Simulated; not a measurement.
SiMeF3 (CH3F3Si). Total charge 0; singlet. Geometry PBE-D4/def2-SVP, basis def2-TZVP.

```
atom   x (Å)   y (Å)   z (Å)
 Si1  -0.118   0.742   0.379
  C2   0.140  -0.884  -0.452
  H3  -0.831  -1.329  -0.744
  H4   0.658  -1.590   0.228
  H5   0.757  -0.761  -1.364
  F6   1.284   1.416   0.833
  F7  -1.029   0.600   1.712
  F8  -0.862   1.804  -0.593
```

```json
{"run": "A", "HOMO (eV)": "-10.55", "LUMO (eV)": "0.67"}
{"run": "B", "HOMO (eV)": "-9.35", "LUMO (eV)": "0.51"}
{"run": "C", "HOMO (eV)": "-10.31", "LUMO (eV)": "0.30"}
{"run": "D", "HOMO (eV)": "-8.89", "LUMO (eV)": "-0.23"}
{"run": "E", "HOMO (eV)": "-12.03", "LUMO (eV)": "1.30"}
{"run": "F", "HOMO (eV)": "-9.93", "LUMO (eV)": "0.78"}
```

B3LYP takes the VWN-RPA correlation.

**Question.** The runs used B3LYP, BHLYP, BLYP, PBE0, r2SCAN, r2SCANh. Estimate which is which.

**Answer.** A PBE0 (25 % exact exchange); B r2SCAN (0 % exact exchange); C B3LYP (20 % exact exchange); D BLYP (0 % exact exchange); E BHLYP (50 % exact exchange); F r2SCANh (10 % exact exchange). Exact exchange lowers occupied and raises empty levels; among semilocal functionals meta-GGAs tend to open the gap a little, and such runs are hard to tell apart. The gap grows from 8.66 eV (BLYP) to 13.34 eV (BHLYP).

Cost: 6 timed runs behind this (inputs of 8 atoms) took 1.1 to 3 s of wall time each (median 1.6 s), on 4 threads of Arm Neoverse V2. Launch command: `dft run in.yaml --threads 4 --pin off --events-out ev --progress --plain --max-ram 3916MiB`. The hosts were shared with other jobs. The program was a development build.
